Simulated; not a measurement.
The numbers below are computed, except where a source is named.
Ac II, 88 electrons, occupied as [Rn] 6d1 7s1 (not the ground configuration).

Level of theory: scalar-relativistic Kohn-Sham, PBE, spin-polarised, spherical densities, point nucleus; open shells are filled with parallel spins first (spin-orbit coupling, left out, can overturn this in heavy ions) (a radial shooting solver on a logarithmic mesh with Libxc functionals).

Energy parts (hartree):
| part | energy |
|---|---|
| total | -25703.6669 |
| kinetic | 29867.4746 |
| electron-nucleus | -64743.3473 |
| Hartree | 9616.8728 |
| exchange-correlation | -444.6670 |

Orbitals (lengths in bohr, moments of r in powers of bohr; <r^-3> diverges for s and p1/2; r(max) is where P^2 peaks):
orbital  occ.  eigenvalue (hartree)    r(max)  <r^-3>      <r>
1s up       1             -3936.972  0.008602       -  0.01431
1s down     1             -3936.972  0.008602       -  0.01431
2s up       1             -726.9587   0.05075       -  0.06016
2s down     1             -726.9581   0.05075       -  0.06016
2p up       3             -610.1748   0.04303   41340  0.05562
2p down     3             -610.1744   0.04303   41340  0.05562
3s up       1             -181.4388    0.1434       -   0.1552
3s down     1             -181.4385    0.1434       -   0.1552
3p up       3             -148.7502    0.1455    9898   0.1588
3p down     3             -148.7499    0.1455    9898   0.1588
3d up       5             -119.0229    0.1188    1131   0.1442
3d down     5             -119.0224    0.1188    1131   0.1442
4s up       1             -45.24323    0.3202       -   0.3376
4s down     1             -45.24264    0.3202       -   0.3376
4p up       3             -34.55711    0.3409    2553   0.3625
4p down     3             -34.55651    0.3409    2553   0.3625
4d up       5             -23.33630    0.3446   263.7   0.3773
4d down     5             -23.33560    0.3446   263.7   0.3773
4f up       7             -11.26473    0.3020   57.67   0.3787
4f down     7             -11.26398    0.3020   57.68   0.3787
5s up       1              -9.86951    0.6738       -   0.7139
5s down     1              -9.86761    0.6738       -   0.7139
5p up       3              -6.64829    0.7486   571.3   0.8046
5p down     3              -6.64635    0.7486   571.3   0.8046
5d up       5              -3.15676    0.8568   46.53   0.9607
5d down     5              -3.15453    0.8568   46.54   0.9604
6s up       1              -1.70593     1.463       -    1.602
6s down     1              -1.69683     1.461       -    1.595
6p up       3              -0.95722     1.753   87.73    1.978
6p down     3              -0.93864     1.745   90.16    1.958
7s up       1              -0.33513     3.565       -    3.962
7s down     0              -0.28951     3.548       -    3.919
6d up       1              -0.28919     2.595   3.431    3.186
6d down     0              -0.24994     2.534   3.713    3.111

The highest occupied level is 6d up at -7.869 eV. The configuration is held as typed, so some empty levels lie below it. The density falls to 0.001 e/bohr^3 at r = 4.91 bohr. Summed over all electrons, <r^2> = 82.72 bohr^2, which gives a Langevin (diamagnetic) susceptibility term of -65.5 x 10^-6 cm^3/mol. Spin moment in Bohr magnetons: 2.

Run on one thread of a shared host, so times are rough (Arm Neoverse N1): 0.48 s of CPU time, 0.48 s wall, 15 iterations on 2686 mesh points.
